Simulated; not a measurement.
The structure below was handed to an optimiser as a first guess. [CH5]−, start shape: square pyramidal.

```xyz
6

C      0.0000     0.0000    -0.0294
H      0.0000     0.0000     1.0193
H      1.0258     0.0000    -0.2475
H      0.0000     1.0258    -0.2475
H     -1.0258     0.0000    -0.2475
H      0.0000    -1.0258    -0.2475
```
Charge -1, spin multiplicity 1.

Method: frozen-core CCSD(T)/def2-TZVPD, restricted as run.

After 10 energy evaluations the energy has fallen by 77.9 kcal/mol and it ends as a complex of CH3 + H + H (closest contact C1···H3 1.7 Å, total charge -1). Against the intended bonding: No longer counted as bonds: C1–H3 (1.05 → 1.67 Å), C1–H5 (1.05 → 1.67 Å). The end point (D3h): first-order saddle, 1448i cm⁻¹. The lowest imaginary mode moves mainly H3, H5.
Followed downhill from there, the structure relaxes by a further 43.9 kcal/mol and now it ends as a complex of CH4 + H (closest contact H2···H5 2.9 Å, total charge -1). Newly counted as bonds: C1–H3 (1.67 → 1.10 Å). The end point (C3v): saddle of order 2, 106i, 106i cm⁻¹. The lowest imaginary mode moves mainly H4, H6, H5, H3.
Pushed off the saddle, the structure relaxes by a further 2.73 kcal/mol and now the bonds are those of the previous point, in a shape that is tetrahedral (now against before: another conformation or arrangement). The end point (C3v): minimum.

Final geometry:
```xyz
6

C      0.3988    -0.1228     0.0703
H      0.5933    -0.1503     1.1497
H      1.0866     0.5924    -0.3980
H     -0.6489     0.1818    -0.1175
H     -2.5712     0.7404    -0.4619
H      0.5802    -1.1198    -0.3503
```

Which piece holds the charge is not read from the run. At the first point: The T1 diagnostic is 0.025, a warning sign for a single-reference method. Bonds are judged by distance (1.2 times the sum of covalent radii, 1.32 for bridging hydrogen, 1.5 where pieces are held stiffly; atoms across a flat four-ring of two O, N, S or halogen bridges, and doubly bridged s-block atoms, are not joined).

The first relaxation and Hessian took roughly 7 core-minutes.
